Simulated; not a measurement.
Reactions of `CS[SiH2][SiH3]`.

Gas-phase electronic energies from the program, PBE0-D4/def2-TZVP geometries. CCSD(T)/CBS is the MP2 limit (def2-TZVPP, def2-QZVPP) plus CCSD(T) − MP2 in def2-TZVPP, frozen cores. This one scheme is used for every species. DFT in def2-TZVPP. def2 core potentials past Kr. For Sn, Te outer-core shells are correlated without core-valence functions, which leaves a few kJ/mol of doubt a bond. One conformer a species, not always the lowest.

```csv
reaction,B2PLYP (kJ/mol),CCSD(T)/CBS(def2) (kJ/mol)
`CS[SiH2][SiH3]` + `OCF` → `FCO[SiH2][SiH3]` + CH₃SH,-21,-16
`CS[SiH2][SiH3]` + `C[S][Sn][OH]` → `C[S][Sn][O][SiH3]` + `CS[SiH3]`,-110,-105
`CS[SiH2][SiH3]` + `O=CNCF` → `FCN[SiH2][SiH3]` + `CSC=O`,30,31
`CS[SiH2][SiH3]` + H₂O → `CS[SiH2]O` + SiH₄,-107,-96
`CS[SiH2][SiH3]` + H₂Te → `[SiH3][SiH2][TeH]` + CH₃SH,-5,-9
`CS[SiH2][SiH3]` + `CC(F)[SiH2]N` → `N[SiH2][SiH2][SiH3]` + `CSC(C)F`,67,66
`CS[SiH2][SiH3]` + `FC1=CC(F)C1` → `CS[SiH](F)[SiH3]` + `FC1C=CC1`,-192,-197
`CS[SiH2][SiH3]` + `NB(F)F` → `FB(F)N[SiH3]` + `CS[SiH3]`,-43,-40
`CS[SiH2][SiH3]` + `CBBO` → `CS[SiH2]BO` + `CB[SiH3]`,19,17
`CS[SiH2][SiH3]` + `BOC#CS` → `BO[SiH2]SC` + `[SiH3]C#CS`,-245,-248
```

Largest T1 diagnostic: 0.016, for `C[S][Sn][OH]`.

Wall-clock times of runs on species here: CCSD(T)/def2-TZVPP single point (29 runs), 0.3 s to 5.8 min each. They ran on 2 to 4 threads of various AMD EPYC, Arm Neoverse and Intel Xeon processors (where recorded), plus one NVIDIA H100 GPU for one of the runs. Some shared hosts and GPUs; development build.
